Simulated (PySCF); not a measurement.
Al(H)3(OH2) (AlH₅O), SMILES O.[AlH3] (of its parts, which are bonded in the computed structure), neutral, multiplicity 1.

The structure is a stationary point at TPSSh-D3(BJ)/def2-TZVP.

Level of theory: r2SCAN/def2-TZVPD in PySCF.

Symmetry labels are those of the subgroup Cs that the program uses (full group Cs).

Q: List the valence orbital energies around the gap with their symmetry. (An estimate is asked for; the answer gives what the named calculation found.)

A: 
```tsv
orbital	symmetry	energy (eV)
HOMO−7	A'	-69.66
HOMO−6	A'	-29.29
HOMO−5	A"	-16.19
HOMO−4	A'	-13.26
HOMO−3	A'	-10.89
HOMO−2	A'	-9.00
HOMO−1	A"	-6.79
HOMO	A'	-6.64
LUMO	A'	-1.21
LUMO+1	A'	0.65
LUMO+2	A"	1.00
LUMO+3	A'	1.32
```
